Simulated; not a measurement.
Species: the boron ion B3+. Configuration: [He].

Method: non-relativistic Kohn-Sham, exchange-only LDA, spin-unpolarised, spherical densities, point nucleus; computed with a radial shooting solver on a logarithmic mesh with Libxc functionals.

Energy parts (Ry):
total: -43.16028
kinetic: 43.16028
electron-nucleus: -92.85895
Hartree: 11.46517
exchange: -4.92679

Orbitals (lengths in bohr, moments of r in powers of bohr; r(90%) holds 90 % of the orbital's charge):
orbital,occ.,eigenvalue (Ry),<r>,r(90%)
1s,2,-16.66869,0.3291,0.591
2s,0,-2.96377,1.546,2.39
2p,0,-2.59577,1.425,2.32

The highest occupied level is 1s at -226.79 eV. Virial ratio -V/T = 2.00000. The electron density at the nucleus is 68.45 e/bohr^3.

Cost: the calculation behind this took 0.12 s on one thread (processor not recorded).
